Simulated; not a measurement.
Calculated with an electronic-structure code (gas phase, PBE0-D4/def2-TZVP geometries, no zero-point term in ΔE). CBS: MP2 limit from def2 TZ/QZ plus the TZ coupled-cluster correction, frozen cores. This one scheme is used for every species. DFT in def2-TZVPP. B3LYP here is the variant with VWN-RPA as its local correlation; programs differ in this. For Br outer-core shells are correlated without core-valence functions, which leaves a few kJ/mol of doubt a bond. Scalar relativity is left out up to krypton. Each species was taken in one conformer, which may not be the lowest.

Consider the redistribution: `NCBBr` + `NBF` → `NBCN` + `FBBr`.

(1) Is it downhill or uphill in electronic energy at CCSD(T)/CBS, and by how much? (Best estimate.)

(2) What do these levels give: PBE-D4, r2SCAN, B3LYP, SCS-MP2/def2-TZVPP, SCS-MP2/def2-QZVPP, MP2/CBS(def2)? (Estimate.)

Largest T1 diagnostic among the species: 0.012.

Answers

(1) The calculation gave: Uphill: ΔE = +0.14 eV.

(2) Computed: PBE-D4 0.13, r2SCAN 0.14, B3LYP 0.11, SCS-MP2/def2-TZVPP 0.12, SCS-MP2/def2-QZVPP 0.13, MP2/CBS(def2) 0.16 eV.

Wall-clock times of runs on species here: CCSD(T)/def2-QZVPP single point (2 runs), 12 s to 2.8 min each. They ran on 2 threads (processor not recorded), plus one NVIDIA H100 GPU for one of the runs. Some shared GPUs; development build.
